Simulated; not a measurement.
`C[N](C)[Ti]([OH])([N](C)C)[N](C)C` + H–F → `C[N](C)[Ti]([F])([N](C)C)[N](C)C` + H₂O  (ligand exchange at a Ti–O bond)

Isolated molecules relaxed with PBE0-D4/def2-TZVP; ΔE leaves out vibrations. CBS: MP2 limit from def2 TZ/QZ plus the TZ coupled-cluster correction, frozen cores. This one scheme is used for every species. DFT in def2-TZVPP. B3LYP here is the variant with VWN-RPA as its local correlation; programs differ in this. HSE06 is defined as in plane-wave codes. For Ti outer-core shells are correlated without core-valence functions, which leaves a few kJ/mol of doubt a bond. Scalar relativity is left out up to krypton. One conformer a species, not always the lowest.

Q: Is it downhill or uphill in electronic energy at CCSD(T)/CBS, and by how much? (Estimate.)

A: The calculation gave: Downhill: ΔE = -57.9 kJ/mol.

Q: What do these levels give: r2SCAN-D4, HSE06-D4, B2PLYP, PBE, PBE0, B3LYP, r2SCAN0, HF/def2-SVP, CCSD/def2-SVP, CCSD(T)/def2-SVP, HF/def2-QZVPP, SCS-MP2/def2-QZVPP? (Estimate.)

A: Computed: r2SCAN-D4 -68.3, HSE06-D4 -62.8, B2PLYP -65.2, PBE -68.4, PBE0 -66.2, B3LYP -69.0, r2SCAN0 -66.6, HF/def2-SVP -67.7, CCSD/def2-SVP -65.0, CCSD(T)/def2-SVP -64.7, HF/def2-QZVPP -68.5, SCS-MP2/def2-QZVPP -60.2 kJ/mol.

Largest T1 diagnostic among the species: 0.022, so the coupled-cluster value is less sure than usual.

In def2-TZVPP, CCSD(T) changes the Hartree–Fock value by +8.6 kJ/mol (the triples alone add +1.3 kJ/mol) and MP2 changes it by +10.2 kJ/mol. From BLYP to BHLYP (50 % exact exchange), in def2-TZVPP and without D4, ΔE moves by +3.9 kJ/mol. Leaving LDA and LC-ωPBE aside and taking each functional with its dispersion term where it has one, the values, not all of them listed here, spread over 6.9 kJ/mol, from B97M-V to PBE-QIDH. LDA lies +6.8 kJ/mol from PBE without D4.

Wall times of runs on species here (2 to 30 atoms): PBE0-D4/def2-TZVP vibrational analysis (2 runs), 0.8 to 1.2 s each on 2 threads; CCSD(T)/def2-TZVPP single point (4 runs), 0.25 s to 3.2 min each on 2 to 11 threads, plus one NVIDIA H100 GPU for 2 of the runs. The processor was AMD EPYC 7R13 (where recorded). Some hosts were shared, so the times are rough. The program was a development build.
